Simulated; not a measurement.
Reactions of GaH₅N₂O, SMILES `[NH2][Ga]([NH2])[OH]`.

Computed with an electronic-structure code on PBE0-D4/def2-TZVP structures; ΔE is electronic, products minus reactants. CCSD(T)/CBS is the MP2 limit (def2-TZVPP, def2-QZVPP) plus CCSD(T) − MP2 in def2-TZVPP, frozen cores. This one scheme is used for every species. DFT in def2-TZVPP. B3LYP here is the variant with VWN-RPA as its local correlation; programs differ in this. For Br, Ga outer-core shells are correlated without core-valence functions, which leaves a few kJ/mol of doubt a bond. Scalar relativity is left out up to krypton. One conformer a species, not always the lowest.

```
                                                                            reaction  B3LYP-D4 (kJ/mol)  B97M-V (kJ/mol)  r2SCAN-D4 (kJ/mol)  PBE0-D4 (kJ/mol)  CCSD(T)/CBS(def2) (kJ/mol)
`[NH2][Ga]([NH2])[OH]` + `N[SiH2][SiH3]` → `[NH2][Ga]([NH2])[NH2]` + `O[SiH2][SiH3]`                -13              -11                 -12               -12                         -16
                         `[NH2][Ga]([NH2])[OH]` + H₂S → `[NH2][Ga]([NH2])[SH]` + H₂O                -34              -34                 -35               -41                         -36
                     `[NH2][Ga]([NH2])[OH]` + CH₃NH₂ → `N[CH2][Ga]([NH2])[OH]` + NH₃                 49               50                  49                48                          53
                         `[NH2][Ga]([NH2])[OH]` + HCl → `[NH2][Ga]([NH2])[Cl]` + H₂O                -71              -73                 -72               -76                         -71
                               `[NH2][Ga]([NH2])[OH]` + H₂ → `[NH2][GaH][NH2]` + H₂O                 29               21                  33                24                          30
                                `[NH2][Ga]([NH2])[OH]` + H₂ → `[NH2][GaH][OH]` + NH₃                  4              -10                   6                 2                          11
                `[NH2][Ga]([NH2])[OH]` + `BN(C)C` → `C[N](C)[Ga]([NH2])[NH2]` + `BO`                 44               47                  49                46                          46
                         `[NH2][Ga]([NH2])[OH]` + HBr → `[NH2][Ga]([NH2])[Br]` + H₂O                -81              -80                 -82               -88                         -82
                        `[NH2][Ga]([NH2])[OH]` + `BC` → `C[BH][Ga]([NH2])[OH]` + NH₃                 35               31                  35                31                          39
                         `[NH2][Ga]([NH2])[OH]` + CH₄ → `[CH3][Ga]([NH2])[OH]` + NH₃                 39               38                  39                35                          38
```

Largest T1 diagnostic: 0.014, for `[NH2][GaH][OH]`.

Wall times of runs on species here (2 to 16 atoms): PBE0-D4/def2-TZVPP single point (24 runs), 0.05 to 24 s each on 2 to 4 threads, plus one NVIDIA H100 GPU for one of the runs; B97M-V/def2-TZVPP single point (24 runs), 0.15 to 20 s each on 2 to 4 threads, plus one NVIDIA H100 GPU for one of the runs; CCSD(T)/def2-TZVPP single point (24 runs), 0.1 s to 3.8 min each on 2 to 4 threads, plus one NVIDIA H100 GPU for 5 of the runs; PBE0-D4/def2-TZVP vibrational analysis (23 runs), 0.15 s to 5 min each on 2 to 4 threads, plus one NVIDIA H100 GPU for 2 of the runs. They ran on various AMD EPYC, Arm Neoverse and Intel Xeon processors (where recorded). Some hosts and some GPUs were shared with other jobs. The program was a development build.
